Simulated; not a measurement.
A set of 12 reactions (ligand exchange), with CCSD(T)/CBS values in kJ/mol:

```csv
reaction,ΔE
`BN(C)BC` + `OCO` → `CBOCO` + `BNC`,-45.4
`[CH3][Zn][Te][GeH2][F]` + `N=C[SiH3]` → `[F][GeH2]/[N]=C/[SiH3]` + `[CH3][Zn][TeH]`,73.8
`C[N]([AlH2])[AlH2]` + CH₃NH₂ → `C[NH][AlH2]` + `C[NH][AlH2]`,-13.4
`C=C[SiH2]S[SiH](Cl)Cl` + `N[SiH](Cl)Cl` → `C=C[SiH2]N[SiH](Cl)Cl` + `S[SiH](Cl)Cl`,11.5
`F[SiH2][GeH3]` + `N[SiH](F)Cl` → `F[SiH](Cl)[NH][GeH3]` + `F[SiH3]`,-2.6
`NCN[SiH2]N` + CH₃OH → `CO[SiH2]N` + `NCN`,-46.9
`S[SiH](Cl)Cl` + `[OH][GeH3]` → `Cl[SiH](Cl)[O][GeH3]` + H₂S,-76.0
`C#CC(=C)[SiH3]` + `[AlH2][SH]` → `[AlH2][S][SiH3]` + `C#CC=C`,-59.7
`C=[N][AlH][SH]` + `NC[SiH3]` → `[SiH3]C[NH][AlH][SH]` + `C=N`,-20.9
`[F][Al]([F])[O][SiH3]` + `C#CS` → `C#CS[SiH3]` + `[OH][Al]([F])[F]`,46.9
`[BH2][GeH2][F]` + `N[AsH2]` → `B[AsH]N` + `[F][GeH3]`,-29.3
`CBO[SiH2][SiH3]` + CH₃OH → `CBOC` + `O[SiH2][SiH3]`,-11.1
```

Calculated with an electronic-structure code (gas phase, PBE0-D4/def2-TZVP geometries, no zero-point term in ΔE). CCSD(T)/CBS adds triple-zeta CCSD(T) − MP2 to the extrapolated MP2 energy (def2 sets, frozen cores). This one scheme is used for every species. DFT in def2-TZVPP. B3LYP here is the variant with VWN-RPA as its local correlation; programs differ in this. Elements past krypton have def2 core potentials. For As, Ge, Te outer-core shells are correlated without core-valence functions, which leaves a few kJ/mol of doubt a bond. Scalar relativity is left out up to krypton. Each species was taken in one conformer, which may not be the lowest.

(1) Give the mean, mean absolute and largest difference (level minus CCSD(T)/CBS, kJ/mol) for: PBE-D4, PBE0-D4, B3LYP-D4, ωB97X-V, ωB97M-V, B2PLYP, PBE, PBE0, MP2/def2-TZVPP, SCS-MP2/def2-TZVPP, CCSD/def2-TZVPP, HF/def2-QZVPP, MP2/CBS(def2), CCSD/CBS(def2). (An estimate is asked.)

The largest T1 diagnostic in the set is 0.014, for `B[AsH]N` (customary mark 0.02).

CCSD(T)/CBS is a level of theory with its own doubt, and the functionals carry their triple-zeta basis error, so these figures describe this set and don't rank the functionals.

## Answers

(1) Computed: 
| level | mean | mean absolute | largest |
| --- | --- | --- | --- |
| PBE-D4 | 1.6 | 7.4 | 18.1 |
| PBE0-D4 | 2.0 | 5.0 | 13.2 |
| B3LYP-D4 | -0.1 | 3.0 | -6.8 |
| ωB97X-V | -0.1 | 1.9 | -4.1 |
| ωB97M-V | 0.3 | 1.5 | -3.8 |
| B2PLYP | -1.4 | 3.6 | -8.0 |
| PBE | 1.2 | 8.5 | 20.4 |
| PBE0 | 1.6 | 5.8 | 15.3 |
| MP2/def2-TZVPP | -1.3 | 2.3 | -10.3 |
| SCS-MP2/def2-TZVPP | -1.9 | 3.5 | -13.7 |
| CCSD/def2-TZVPP | -1.4 | 3.7 | 7.5 |
| HF/def2-QZVPP | -2.1 | 11.0 | 28.8 |
| MP2/CBS(def2) | 0.2 | 3.0 | 5.7 |
| CCSD/CBS(def2) | 0.1 | 1.7 | 4.9 |

Wall-clock times of runs on species here (3 to 14 atoms): PBE-D4/def2-TZVPP single point (45 runs), 0.2 to 6 s each on 2 to 4 threads, plus one NVIDIA H100 GPU for 3 of the runs; B97M-V/def2-TZVPP single point (35 runs), 0.55 to 16 s each on 2 to 4 threads, plus one NVIDIA H100 GPU for one of the runs; PBE0-D4/def2-TZVP relaxation (45 runs), 0.6 s to 3.9 min each on 2 to 4 threads, plus one NVIDIA H100 GPU for 4 of the runs; PBE0-D4/def2-TZVP vibrational analysis (35 runs), 2.9 s to 4.1 min each on 2 to 4 threads, plus one NVIDIA H100 GPU for one of the runs. They ran on various AMD EPYC, Arm Neoverse and Intel Xeon processors (where recorded). Some hosts and some GPUs were shared, and the program was a development build.
